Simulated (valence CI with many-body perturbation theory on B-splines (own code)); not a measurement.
E1 transitions of Fm85+

Level of theory: configuration interaction combined with many-body perturbation theory (CI+MBPT): five valence electrons over a frozen Dirac-Fock core [Ne], a basis of 9 s, 9 p, 8 d, 6 f, 3 g, 1 h functions for each j, with the one-electron correlation potential Σ1, the two-electron term Σ2, the three-electron term Σ3, Breit, model QED; selected CI, second order for the rest (own B-spline code, finite nucleus).

No measured spectrum was set against this ion. As an estimate, large intervals hold to a few tenths of a per cent, small ones and those within an open d or f shell to about a per cent. Among the levels kept, up to 620 cm⁻¹ of a level comes from second order outside the variational space, and about a tenth of that is noise between levels of different J, which matters for small intervals.

Lines 151 to 200 of 225 in falling wavelength, among levels below 2709.0 eV, chosen from the strongest by gf and those to the six lowest levels. Wavelengths and rates use the calculated energies. Electric multipoles are in the length gauge, E1 and E2 with the static RPA response of the core. Weak lines are less certain than strong ones. Lines between different terms over intervals too small for the method are left out, as are lines whose strength nearly cancels. The highest levels of a list are the least certain.

Levels are named by their leading jj configuration (3d3/2^4 stands for four electrons in 3d with j = 3/2), which in mixed levels can hold well under half, so a name can repeat and another be missing. Letters in brackets count levels of one name in rising energy.

| λ vac (Å) | Upper | Lower | A (s⁻¹) | S (a.u.) with core polarisation | S without |
| --- | --- | --- | --- | --- | --- |
| 17.36 | (3s 3p1/2^2 3p3/2 3d5/2) J=7/2 [b] | (3s 3p1/2^2 3p3/2^2) J=5/2 | 7.27e+11 | 1.50e-02 | 1.51e-02 |
| 17.33 | (3s^2 3p1/2 3d3/2 3d5/2) J=3/2 [a] | (3s^2 3p1/2 3p3/2 3d3/2) J=3/2 [a] | 2.27e+11 | 2.33e-03 | 2.35e-03 |
| 17.06 | (3s^2 3p1/2 3p3/2 3d5/2) J=3/2 [b] | (3s^2 3p1/2 3p3/2^2) J=3/2 | 3.82e+08 | 3.74e-06 | 3.77e-06 |
| 17.01 | (3s^2 3p1/2 3d3/2 3d5/2) J=5/2 [a] | (3s 3p1/2^2 3p3/2^2) J=5/2 | 6.00e+10 | 8.74e-04 | 8.82e-04 |
| 16.98 | (3s^2 3p1/2 3p3/2 3d5/2) J=1/2 | (3s^2 3p1/2 3p3/2^2) J=3/2 | 2.05e+11 | 9.92e-04 | 1.00e-03 |
| 16.94 | (3s^2 3p1/2 3d3/2 3d5/2) J=7/2 [a] | (3s 3p1/2^2 3p3/2^2) J=5/2 | 6.44e+10 | 1.24e-03 | 1.25e-03 |
| 16.80 | (3s 3p1/2^2 3p3/2 3d5/2) J=3/2 [b] | (3s 3p1/2^2 3p3/2^2) J=5/2 | 7.91e+10 | 7.40e-04 | 7.47e-04 |
| 16.08 | (3s^2 3p1/2 3d3/2 3d5/2) J=7/2 [b] | (3s^2 3p1/2 3p3/2 3d3/2) J=5/2 [a] | 3.11e+10 | 5.10e-04 | 5.15e-04 |
| 13.93 | (3s^2 3p1/2 3p3/2^2) J=3/2 | (3s^2 3p1/2^2 3d5/2) J=5/2 | 3.09e+07 | 1.65e-07 | 1.68e-07 |
| 13.70 | (3s^2 3p1/2 3p3/2^2) J=5/2 | (3s^2 3p1/2^2 3d5/2) J=5/2 | 6.58e+08 | 5.01e-06 | 5.07e-06 |
| 13.21 | (3s 3p1/2^2 3d3/2^2) J=3/2 | (3s^2 3p1/2 3p3/2^2) J=1/2 | 8.53e+02 | 3.88e-12 | 3.51e-12 |
| 12.88 | (3s 3p1/2^2 3d3/2^2) J=3/2 | (3s^2 3p1/2 3p3/2^2) J=5/2 | 2.76e+07 | 1.17e-07 | 1.18e-07 |
| 12.68 | (3s 3p1/2^2 3d3/2^2) J=3/2 | (3s^2 3p1/2 3p3/2^2) J=3/2 | 4.31e+05 | 1.74e-09 | 1.74e-09 |
| 12.68 | (3s 3p1/2^2 3d3/2^2) J=5/2 | (3s^2 3p1/2 3p3/2^2) J=5/2 | 1.64e+07 | 9.93e-08 | 1.00e-07 |
| 12.56 | (3s 3p1/2^2 3d3/2^2) J=1/2 | (3s^2 3p1/2 3p3/2^2) J=1/2 | 1.05e+05 | 2.05e-10 | 2.04e-10 |
| 12.48 | (3s 3p1/2^2 3d3/2^2) J=5/2 | (3s^2 3p1/2 3p3/2^2) J=3/2 | 1.02e+08 | 5.88e-07 | 5.93e-07 |
| 12.09 | (3s 3p1/2^2 3d3/2^2) J=1/2 | (3s^2 3p1/2 3p3/2^2) J=3/2 | 8.18e+07 | 1.43e-07 | 1.44e-07 |
| 10.03 | (3s^2 3p1/2 3p3/2^2) J=3/2 | (3s^2 3p1/2^2 3d3/2) J=3/2 | 1.09e+07 | 2.18e-08 | 2.16e-08 |
| 9.910 | (3s^2 3p1/2 3p3/2^2) J=5/2 | (3s^2 3p1/2^2 3d3/2) J=3/2 | 1.34e+10 | 3.86e-05 | 3.90e-05 |
| 9.728 | (3s^2 3p1/2 3p3/2^2) J=1/2 | (3s^2 3p1/2^2 3d3/2) J=3/2 | 1.16e+09 | 1.05e-06 | 1.07e-06 |
| 8.178 | (3s 3p1/2^2 3p3/2 3d3/2) J=5/2 [a] | (3s^2 3p1/2^2 3d5/2) J=5/2 | 4.85e+08 | 7.86e-07 | 7.87e-07 |
| 8.166 | (3s 3p1/2^2 3p3/2 3d3/2) J=3/2 [a] | (3s^2 3p1/2^2 3d5/2) J=5/2 | 7.18e+08 | 7.71e-07 | 7.81e-07 |
| 8.088 | (3s 3p1/2^2 3p3/2 3d3/2) J=7/2 | (3s^2 3p1/2^2 3d5/2) J=5/2 | 1.06e+11 | 2.22e-04 | 2.25e-04 |
| 7.974 | (3s 3p1/2^2 3p3/2 3d3/2) J=3/2 [b] | (3s^2 3p1/2^2 3d5/2) J=5/2 | 1.26e+10 | 1.26e-05 | 1.27e-05 |
| 7.954 | (3s^2 3p1/2 3d3/2^2) J=5/2 | (3s^2 3p1/2^2 3d5/2) J=5/2 | 1.52e+10 | 2.26e-05 | 2.28e-05 |
| 7.758 | (3s 3p1/2^2 3p3/2 3d3/2) J=5/2 [b] | (3s^2 3p1/2^2 3d5/2) J=5/2 | 7.40e+09 | 1.02e-05 | 1.03e-05 |
| 7.446 | (3s^2 3p1/2 3d3/2^2) J=3/2 | (3s^2 3p1/2^2 3d5/2) J=5/2 | 1.65e+10 | 1.34e-05 | 1.36e-05 |
| 6.659 | (3s 3p1/2^2 3p3/2 3d3/2) J=5/2 [a] | (3s^2 3p1/2^2 3d3/2) J=3/2 | 1.27e+11 | 1.11e-04 | 1.12e-04 |
| 6.650 | (3s 3p1/2^2 3p3/2 3d3/2) J=3/2 [a] | (3s^2 3p1/2^2 3d3/2) J=3/2 | 9.26e+11 | 5.38e-04 | 5.43e-04 |
| 6.645 | (3s 3p1/2^2 3p3/2 3d5/2) J=5/2 | (3s^2 3p1/2^2 3d5/2) J=5/2 | 3.36e+12 | 2.92e-03 | 2.95e-03 |
| 6.642 | (3s 3p1/2^2 3p3/2^2) J=5/2 | (3s^2 3p1/2^2 3p3/2) J=3/2 | 4.84e+12 | 4.20e-03 | 4.24e-03 |
| 6.633 | (3s 3p1/2^2 3p3/2 3d3/2) J=1/2 [a] | (3s^2 3p1/2^2 3d3/2) J=3/2 | 1.36e+11 | 3.91e-05 | 3.96e-05 |
| 6.610 | (3s 3p1/2^2 3p3/2 3d5/2) J=7/2 [a] | (3s^2 3p1/2^2 3d5/2) J=5/2 | 5.64e+11 | 6.44e-04 | 6.50e-04 |
| 6.587 | (3s 3p1/2^2 3p3/2 3d5/2) J=3/2 [a] | (3s^2 3p1/2^2 3d5/2) J=5/2 | 2.41e+12 | 1.36e-03 | 1.37e-03 |
| 6.544 | (3s 3p1/2^2 3p3/2 3d5/2) J=7/2 [b] | (3s^2 3p1/2^2 3d5/2) J=5/2 | 1.24e+13 | 1.37e-02 | 1.38e-02 |
| 6.535 | (3s^2 3p1/2 3p3/2 3d3/2) J=3/2 [a] | (3s^2 3p1/2^2 3p3/2) J=3/2 | 4.95e+12 | 2.73e-03 | 2.75e-03 |
| 6.523 | (3s 3p1/2^2 3p3/2 3d3/2) J=3/2 [b] | (3s^2 3p1/2^2 3d3/2) J=3/2 | 6.14e+12 | 3.36e-03 | 3.40e-03 |
| 6.509 | (3s^2 3p1/2 3d3/2^2) J=5/2 | (3s^2 3p1/2^2 3d3/2) J=3/2 | 4.09e+12 | 3.34e-03 | 3.37e-03 |
| 6.496 | (3s 3p1/2^2 3p3/2^2) J=1/2 | (3s^2 3p1/2^2 3p3/2) J=3/2 | 6.21e+12 | 1.68e-03 | 1.70e-03 |
| 6.493 | (3s^2 3p1/2 3d3/2 3d5/2) J=5/2 [a] | (3s^2 3p1/2^2 3d5/2) J=5/2 | 8.23e+11 | 6.67e-04 | 6.73e-04 |
| 6.492 | (3s^2 3p1/2 3p3/2 3d3/2) J=5/2 [a] | (3s^2 3p1/2^2 3p3/2) J=3/2 | 2.30e+09 | 1.86e-06 | 1.87e-06 |
| 6.483 | (3s^2 3p1/2 3d3/2 3d5/2) J=7/2 [a] | (3s^2 3p1/2^2 3d5/2) J=5/2 | 1.29e+12 | 1.39e-03 | 1.40e-03 |
| 6.466 | (3s^2 3p1/2 3p3/2 3d3/2) J=1/2 [a] | (3s^2 3p1/2^2 3p3/2) J=3/2 | 7.20e+11 | 1.92e-04 | 1.94e-04 |
| 6.462 | (3s 3p1/2^2 3p3/2 3d5/2) J=3/2 [b] | (3s^2 3p1/2^2 3d5/2) J=5/2 | 7.53e+12 | 4.01e-03 | 4.05e-03 |
| 6.458 | (3s^2 3p1/2 3p3/2 3d3/2) J=3/2 [b] | (3s^2 3p1/2^2 3p3/2) J=3/2 | 5.46e+12 | 2.91e-03 | 2.94e-03 |
| 6.456 | (3s 3p1/2^2 3p3/2 3d3/2) J=1/2 [b] | (3s^2 3p1/2^2 3d3/2) J=3/2 | 1.55e+13 | 4.11e-03 | 4.15e-03 |
| 6.450 | (3s^2 3p1/2 3d3/2 3d5/2) J=5/2 [b] | (3s^2 3p1/2^2 3d5/2) J=5/2 | 3.51e+12 | 2.79e-03 | 2.82e-03 |
| 6.435 | (3s^2 3p1/2 3d3/2 3d5/2) J=3/2 [a] | (3s^2 3p1/2^2 3d5/2) J=5/2 | 7.24e+11 | 3.81e-04 | 3.85e-04 |
| 6.377 | (3s 3p1/2^2 3p3/2 3d3/2) J=5/2 [b] | (3s^2 3p1/2^2 3d3/2) J=3/2 | 5.52e+13 | 4.24e-02 | 4.28e-02 |
| 6.277 | (3s^2 3p1/2 3p3/2 3d3/2) J=5/2 [b] | (3s^2 3p1/2^2 3p3/2) J=3/2 | 4.96e+13 | 3.63e-02 | 3.68e-02 |

Time and hardware: the calculation behind this took 5 min (wall time) on one thread of Arm Neoverse N1. The host was shared with other jobs, which can slow a run.
